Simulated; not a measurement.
Values are calculated unless marked as measured or tabulated.
Bk44+, 53 electrons, occupied as [Kr] 4d10 4f7 (the NIST ground configuration). Level of theory: non-relativistic Kohn-Sham, SCAN, spin-polarised, spherical densities, point nucleus; open shells are filled with parallel spins first (spin-orbit coupling, left out, can overturn this in heavy ions); meta-GGA in the generalised Kohn-Sham scheme; relativity is left out, which matters for an element this heavy (a radial shooting solver on a logarithmic mesh with Libxc functionals).

Unscreened Slater integrals over Kohn-Sham orbitals (cm^-1). They are taken over the spin-up orbitals.

\begin{tabular}{lr}
integral & value \\ \hline
F0(4f,4f) & 695850 \\
F2(4f,4f) & 372870 \\
F4(4f,4f) & 244450 \\
F6(4f,4f) & 179220 \\
F0(4f,4d) & 655410 \\
F2(4f,4d) & 326010 \\
F4(4f,4d) & 211160 \\
G1(4f,4d) & 326420 \\
G3(4f,4d) & 227460 \\
G5(4f,4d) & 167800 \\
F0(4f,4p) & 642160 \\
F2(4f,4p) & 318720 \\
G2(4f,4p) & 237150 \\
G4(4f,4p) & 177260 \\
F0(4f,4s) & 638310 \\
G3(4f,4s) & 196830 \\
F0(4d,4d) & 632340 \\
F2(4d,4d) & 323980 \\
F4(4d,4d) & 220630 \\
F0(4d,4p) & 620600 \\
F2(4d,4p) & 318820 \\
G1(4d,4p) & 387200 \\
G3(4d,4p) & 250440 \\
F0(4d,4s) & 616890 \\
G2(4d,4s) & 294900 \\
F0(4p,4p) & 611580 \\
F2(4p,4p) & 320570 \\
F0(4p,4s) & 608150 \\
G1(4p,4s) & 410290 \\
F0(4s,4s) & 605170 \\
\end{tabular}

Derived for the open shells (J is the average intra-shell exchange parameter used in DFT+U). 4f: F4/F2 = 0.656, F6/F2 = 0.481, J = (286 F2 + 195 F4 + 250 F6)/6435 = 30940 cm^-1.

The run behind this needed 0.14 s of wall time on one thread (processor not recorded).
